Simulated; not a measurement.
The einsteinium ion Es66+, configuration [Ar] 3d10 4s2 4p3. Method: scalar-relativistic Kohn-Sham, PBE, spin-polarised, spherical densities, finite nucleus; open shells are filled with parallel spins first (spin-orbit coupling, left out, can overturn this in heavy ions); Fermi nuclear charge, rms radius 5.85 fm (estimated from 0.836 A^(1/3) + 0.57 fm); computed with a radial shooting solver on a logarithmic mesh with Libxc functionals.

Normalised radial functions P(r) = r R(r), r in bohr:

r         3d down    4s up
0.00116    0.0002   0.4549
0.00165    0.0006   0.5440
0.002346   0.0014   0.6301
0.003362   0.0037   0.6961
0.004781   0.0092   0.7073
0.006798   0.0227   0.6203
0.009666   0.0551   0.3834
0.01374    0.1302  -0.0322
0.0197     0.2993  -0.5810
0.02801    0.6307  -1.0040
0.03983    1.2050  -0.9065
0.05664    2.0057  -0.0059
0.08053    2.7566   1.2131
0.1154     2.9025   1.2838
0.1641     2.1076  -0.5546
0.2334     0.9180  -2.2978
0.3318     0.1946  -1.7858
0.4718     0.0149  -0.4766
0.6763     0.0002  -0.0328

3d down: eigenvalue -8426.7 eV, 0 radial nodes, <r> = 0.123 bohr, 90 % of the charge inside 0.189 bohr. 4s up: eigenvalue -5335.2 eV, 3 radial nodes at r = 0.0134, 0.0567, 0.151 bohr, <r> = 0.258 bohr, 90 % of the charge inside 0.365 bohr.

Time and hardware: the run behind this took 0.18 s (wall time) on one thread (processor not recorded).
